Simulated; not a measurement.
Coupled-cluster run, `C[CH2][Ga]([F])[F]`.

```yaml
crystal:
  periodic: [false, false, false]
  atoms:
    - {symbol: C, position_ang: [-0.435528, -1.005379, 0.777685]}
    - {symbol: C, position_ang: [0.337571, 0.283919, 0.530478]}
    - {symbol: Ga, position_ang: [0.244364, 0.942271, -1.300929]}
    - {symbol: F, position_ang: [-0.639334, 0.151912, -2.588306]}
    - {symbol: F, position_ang: [1.023158, 2.392793, -1.890875]}
    - {symbol: H, position_ang: [-0.340404, -1.317489, 1.821046]}
    - {symbol: H, position_ang: [-0.071060, -1.824044, 0.154391]}
    - {symbol: H, position_ang: [-1.499699, -0.888646, 0.564481]}
    - {symbol: H, position_ang: [-0.019382, 1.097138, 1.169334]}
    - {symbol: H, position_ang: [1.400313, 0.167517, 0.762705]}
basis:
  gaussian: {orbitals: def2-TZVPP}
correlation: {method: ccsd_t}
output: {orbitals: {seedname: orbitals}}
```

```sh
$ dft run in.yaml --threads 4 --pin off --events-out ev --progress --plain --max-ram 10444MiB
```

Log, shortened:

```
Functional definition: HF
1489 factors; integrals over basis functions are off by at most 1.0e-3 eV
mean field evaluation 1: about -59887.4260 eV, gradient 4.9e1 eV
mean field evaluation 2: about -59887.5504 eV, gradient 4.9e1 eV
mean field evaluation 4: about -59891.9473 eV, gradient 3.8e0 eV
mean field evaluation 8: about -59892.0078 eV, gradient 3.9e-1 eV
mean field -59892.00851863 eV, -2200.9907167981 hartree, gradient 3.5e-6 eV, S^2 0.000000; 0 other end points of the search recorded, 0 dependent functions left out
13 core orbitals not correlated: weight in the atoms' cores, before any rotation towards them, 1.000 or more for the frozen orbitals, at most 0.000 for the correlated occupied ones
reference -59892.00851863 eV, -2200.9907167981 hartree; 20, 20 occupied and 209, 209 virtual orbitals, 1489 factors
second order -29.35061693 eV of doubles, -0.00000000 eV of singles
cycle   1  -28.91456581 eV  change    4.4e-1 eV  update   1.3e-1
cycle   2  -29.62640285 eV  change   -7.1e-1 eV  update   3.9e-2
cycle   3  -29.78666881 eV  change   -1.6e-1 eV  update   2.0e-2
cycle   4  -29.77413420 eV  change    1.3e-2 eV  update   4.9e-3
cycle   5  -29.76956718 eV  change    4.6e-3 eV  update   2.1e-3
cycle   6  -29.77070854 eV  change   -1.1e-3 eV  update   6.1e-4
cycle   7  -29.77060299 eV  change    1.1e-4 eV  update   2.0e-4
cycle   8  -29.77047486 eV  change    1.3e-4 eV  update   6.3e-5
cycle   9  -29.77047707 eV  change   -2.2e-6 eV  update   2.3e-5
perturbative correction -1.03591651 eV, -0.0380692297 hartree
Total energy: -59922.81491221 eV, -2202.1228308810 hartree
```

Hardware: 4 threads of an Arm Neoverse V1 on a shared host. Wall time 3.9 min, peak host memory 5.1 GiB.

MP2 recovers 95.3 % of the CCSD(T) correlation energy and the triples give 3.4 %; T1 = 0.0131.
